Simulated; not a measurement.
Values are calculated unless marked as measured or tabulated.
Bk IX, 89 electrons, occupied as [Hg] 5f5 6p4 (not the ground configuration). Code: a radial shooting solver on a logarithmic mesh with Libxc functionals. Model: scalar-relativistic Kohn-Sham, exchange-only LDA, spin-polarised, spherical densities, finite nucleus; open shells are filled with parallel spins first (spin-orbit coupling, left out, can overturn this in heavy ions); Fermi nuclear charge, rms radius 5.82 fm (estimated from 0.836 A^(1/3) + 0.57 fm).

Local quantities along the radius. ELF = 1/(1 + alpha^2) is the electron localisation function; alpha = (tau - tau_W)/tau_unif compares the Pauli kinetic energy density with that of the uniform gas (summed over spins). tau is taken from the large components.

r (bohr)    ELF    alpha
0.00092   1.000  0.01942
0.001227  0.999  0.02278
0.001637  0.999  0.02776
0.002183  0.999  0.03552
0.002911  0.998  0.04833
0.003883  0.995  0.07111
0.005179  0.987   0.1152
0.006908  0.958   0.2088
0.009213  0.850   0.4205
0.01229   0.574   0.8609
0.01639   0.349    1.365
0.02186   0.406    1.210
0.02916   0.648   0.7377
0.03889   0.745   0.5849
0.05186   0.571   0.8669
0.06917   0.350    1.362
0.09226   0.557   0.8922
0.1231    0.696   0.6603
0.1641    0.393    1.243
0.2189    0.442    1.124
0.292     0.714   0.6329
0.3894    0.486    1.029
0.5194    0.358    1.339
0.6927    0.645   0.7426
0.9239    0.491    1.018
1.232     0.482    1.037
1.644     0.554   0.8973
2.192     0.260    1.687
2.924     0.014    8.296
3.9       0.000    119.7

On this mesh the ELF has minima near r = 0.019, 0.069, 0.19, 0.45, 1.1 bohr, which separate the shells, and maxima near 0.039 (0.75), 0.12 (0.70), 0.29 (0.71), 0.69 (0.64), 1.6 (0.55).

Cost: the calculation behind this took 0.38 s of wall time on one thread (processor not recorded).
